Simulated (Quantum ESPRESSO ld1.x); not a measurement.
Species: No3+. Configuration: [Rn] 5f13. Calculated with ld1.x of Quantum ESPRESSO 7.5: scalar-relativistic Kohn-Sham, BLYP, spin-unpolarised, spherical densities, point nucleus.

X-ray form factor f0, the Fourier transform of the density (f0(0) = 99):

| sin(theta)/lambda (1/angstrom) | f0 (electrons) |
|---|---|
| 0.05 | 98.142 |
| 0.1 | 95.700 |
| 0.15 | 92.019 |
| 0.2 | 87.552 |
| 0.25 | 82.741 |
| 0.3 | 77.934 |
| 0.4 | 69.131 |
| 0.5 | 61.815 |
| 0.6 | 55.837 |
| 0.8 | 46.705 |
| 1 | 40.035 |
| 1.25 | 33.765 |
| 1.5 | 28.756 |
| 2 | 21.002 |

Timing: the run behind this took 0.86 s of wall time on one thread of Intel Xeon at 2.6 GHz. The host was shared with other jobs.
